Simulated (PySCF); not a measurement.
Compound: C₅H₁₁As.
Geometry (PBE0-D3(BJ)/def2-SVP, Å), atoms numbered from 1 in this order:
```
atom  x, y, z in Å
As1   -2.704    0.582    0.052
C2    -1.160   -0.661   -0.066
C3     0.141    0.077   -0.314
C4     1.433   -0.770   -0.186
C5     1.933    0.153    0.945
C6     0.644    0.994    0.830
H7    -3.770   -0.508   -0.020
H8    -2.787    0.840   -1.451
H9    -1.340   -1.415   -0.846
H10   -1.115   -1.191    0.901
H11    0.082    0.603   -1.282
H12    1.253   -1.814    0.113
H13    2.063   -0.783   -1.088
H14    2.859    0.700    0.714
H15    2.073   -0.343    1.916
H16    0.002    0.982    1.724
H17    0.797    2.045    0.546
```

The closed-shell ground state was solved at several levels (PySCF, density fitting, gas phase). The calculation is non-relativistic and has no spin–orbit coupling, an omission that weighs most on arsenic.

| level | basis functions | HOMO (eV) | LUMO (eV) | gap (eV) | dipole (D) |
| --- | --- | --- | --- | --- | --- |
| PBE0/pcSseg-1 | 181 | -7.11 | 0.57 | 7.68 | 1.09 |
| B3LYP/pcJ-1 (pcSseg-1 on As) | 286 | -6.89 | 0.34 | 7.23 | 1.03 |

**Question.** What might PBE0/def2-SVPD (226 basis functions) give for the same quantities?

**Answer.** HOMO -7.07 eV, LUMO 0.28 eV, gap 7.35 eV, dipole 1.09 D.

**Question.** Over all these levels, which gives the widest orbital gap and which the narrowest?

**Answer.** PBE0/pcSseg-1 (global hybrid, 25 % exact exchange) has the widest, 7.68 eV, and B3LYP/pcJ-1 (pcSseg-1 on As) (global hybrid, 20 % exact exchange) the narrowest, 7.23 eV. Functional and basis both differ between the two, so the spread mixes both effects.

**Question.** How far do the dipole and the HOMO energy spread over the levels?

**Answer.** The dipole runs from 1.03 to 1.09 D (mean 1.07 D) and the HOMO from -7.11 to -6.89 eV.

One conformer stands for the species.

Cost: 3 timed runs behind this (inputs of 17 atoms) took 56 s to 6.7 min of wall time each, on one thread (processor not recorded). Of these: PBE0/pcSseg-1 NMR shielding, 56 s; TDDFT PBE0/def2-SVPD, 6.7 min. The times give a sense of scale, and aren't a controlled comparison.
